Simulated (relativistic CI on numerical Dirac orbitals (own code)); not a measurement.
Radial Dirac CI calculation of Ta14+.

Command:

```sh
python run_levels.py task.json out
```

Input:

```
atom Ta  Z=73  charge=14  electrons=59
nucleus A=181  rms_radius_fm=5.3507
hamiltonian dirac-coulomb  breit=on  qed=on  c_scale=1
orbitals kli  potential=per-configuration
slater_scale 1
correlation none
mixing on
grid step=0.0125 r_max=13.4
scf mixing=0.4 start=green max_iterations=20 tolerance=2e-08 node_fill=0.05
configurations
  [Kr] 4d10 4f11 5s2
  [Kr] 4d10 4f13
end
```

Output:

```
SCF 1: [Kr] 4d10 4f11 5s2
 iter      energy (Ha)   residual   last orbital (Ha)
    1    -15356.437834   6.06e+00    -21.47810
    2    -15518.952273   2.58e+00    -15.99700
    3    -15549.148668   5.07e-01    -12.44271
    4    -15551.207490   1.60e-01    -12.68618
    5    -15551.221532   1.84e-01    -12.73019
    6    -15551.367140   9.98e-03    -12.48433
    7    -15551.367230   8.67e-03    -12.48487
    8    -15551.366127   1.37e-03    -12.48399
    9    -15551.366219   6.45e-04    -12.48495
   10    -15551.366314   6.11e-05    -12.48557
   11    -15551.366322   2.28e-06    -12.48565
   12    -15551.366322   1.36e-07    -12.48565
   13    -15551.366322   2.63e-09    -12.48565
SCF 2: [Kr] 4d10 4f13
 iter      energy (Ha)   residual   last orbital (Ha)
    1    -15333.936174   6.23e+00    -32.16939
    2    -15516.135679   2.60e+00    -18.62774
    3    -15547.314752   5.20e-01    -11.30138
    4    -15549.613808   3.65e-01    -12.40435
    5    -15550.181084   7.03e-02    -11.49857
    6    -15550.209249   2.84e-03    -11.34956
    7    -15550.209332   2.27e-03    -11.33059
    8    -15550.209657   3.57e-04    -11.33520
    9    -15550.209736   8.75e-05    -11.33599
   10    -15550.209721   2.10e-06    -11.33578
   11    -15550.209722   4.35e-07    -11.33579
   12    -15550.209722   4.28e-10    -11.33579
orbital energies (Ha): 4s -31.2648  4p1/2 -27.7996  4p3/2 -25.4463  4d3/2 -19.7329  4d5/2 -19.2898  4f5/2 -12.0761  4f7/2 -11.9874  5s -12.4856
configuration averages (Ha): Dirac-Coulomb, Breit, QED
  4f11 5s2                    -15551.366322   16.344905   11.112884
  4f13                        -15550.209722   16.321749   11.094218
levels: no., configuration, term, J, E (cm-1), weight
   1 4f11 5s2               4I*  15/2             0.0  0.96
   2 4f11 5s2               4I*  13/2         13536.6  0.99
   3 4f11 5s2               4I*  11/2         19823.0  0.72
   4 4f11 5s2               4I*  9/2          22697.2  0.32
   5 4f11 5s2               4F*  9/2          29652.0  0.45
   6 4f11 5s2               4S*  3/2          34853.3  0.55
   7 4f11 5s2               2H*  11/2         35783.5  0.47
   8 4f11 5s2               4F*  7/2          39942.1  0.88
   9 4f11 5s2               4F*  5/2          42982.4  0.79
  10 4f11 5s2               4F*  3/2          43463.2  0.50
  11 4f11 5s2               4F*  9/2          46165.8  0.31
  12 4f11 5s2               2K*  15/2         48598.2  0.90
  13 4f11 5s2               4G*  11/2         50335.0  0.67
  14 4f11 5s2               2G*  7/2          52206.9  0.58
lowest total energy -15524.210571 Ha
end: converged
```

Against the reference input this run has: iteration limit 20. The reference run ends at -15524.210571 Ha with Breit and QED terms. The change (iteration limit 20) leaves the energy and the levels as they were.

Run time about 0.17 s of CPU on one thread of Neoverse-V1 (shared host).
